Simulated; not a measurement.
Polarisabilities and homonuclear dispersion coefficients (atomic units). Method: scalar-relativistic Kohn-Sham, LB94 model potential, spin-polarised, spherical densities, finite nucleus; open shells are filled with parallel spins first (spin-orbit coupling, left out, can overturn this in heavy ions); Fermi nuclear charge, rms radius of each element as measured or else 0.836 A^(1/3) + 0.57 fm; computed with a radial shooting solver on a logarithmic mesh with Libxc functionals. Response by self-consistent Sternheimer equations with the Hartree and adiabatic LDA kernel, the relativistic mass of each level held fixed and spin-orbit coupling left out. For heavy and open-shell atoms this level of theory can miss by tens of per cent. "Uncoupled" leaves out the induced potential. Quadrupole and octupole values are given only where no p, d or f shell is open.

species      configuration  alpha1 (bohr^3)  alpha1, uncoupled  alpha2 (bohr^5)  alpha3 (bohr^7)     C6     C8  recommended alpha1
Cu           [Ar] 3d10 4s1            29.20              42.96            208.4             2738  162.5   6158        46.5 +/- 0.5
Zn           [Ar] 3d10 4s2            28.20              49.66            189.3             2353  179.8   6855       38.67 +/- 0.3
N2+           [He] 2s2 2p1            2.605              4.398                -                -  3.590      -                   -
V+                [Ar] 3d4            11.97              14.62                -                -  44.53      -                   -
Sr+               [Kr] 5s1            67.65              86.87             3825            10880  521.9  44400                   -
Ne+           [He] 2s2 2p5            1.324              1.569                -                -  2.290      -                   -
Lr       [Rn] 5f14 7s2 7p1            164.1              189.7                -                -   2243      -          320 +/- 20
He                    [He]            1.390              1.524            2.562            11.08  1.468  14.69   1.38375 +/- 2e-05

Recommended values: Schwerdtfeger and Nagle, table of static dipole polarisabilities (2023 update), measured or computed.

Cost: 8 timed runs behind this needed 0.07 to 2.1 s of wall time each (median 0.54 s), on one thread (processor not recorded).
